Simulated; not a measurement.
C2H7AlO (`CC[O][AlH2]`), relaxed with RKS PBE-D4/def2-SVP in the Gaussian-basis code of the program from a rough embedded geometry. The force threshold is 0.03 eV/Å; the program also tests the step.

Total charge 0; spin multiplicity 1.

Start:

```xyz
11

C     0.813   -0.071   -1.532
C     0.238    0.291   -0.246
O    -0.482   -0.819    0.245
Al   -1.197   -0.343    1.983
H     0.030   -0.394   -2.290
H     1.429    0.753   -2.006
H     1.542   -0.953   -1.429
H    -0.409    1.159   -0.371
H     1.099    0.617    0.434
H    -0.388   -0.561    3.255
H    -2.675    0.323    1.958
```

(1) By how much does the energy fall, and how many steps does the optimiser take? (Best estimate.)

(2) Which bonds change most? (Best estimate.)

(3) Give the relaxed structure. (Estimate.)

Results:

(1) The program gave: 0.89 eV, in 13 steps, 1 of them rejected.

(2) The program gave: O3–Al4 from 1.939 to 1.718 Å; Al4–H10 from 1.524 to 1.600 Å; C1–C2 from 1.454 to 1.524 Å; C1–H7 from 1.149 to 1.110 Å.

(3) The program gave:
```xyz
11

C     0.739   -0.211   -1.456
C     0.350    0.682   -0.283
O    -0.836    0.230    0.332
Al   -1.250   -0.425    1.865
H    -0.089   -0.268   -2.192
H     1.638    0.183   -1.971
H     0.962   -1.243   -1.112
H     0.185    1.722   -0.649
H     1.196    0.734    0.446
H    -0.114   -0.589    2.981
H    -2.782   -0.814    2.038
```
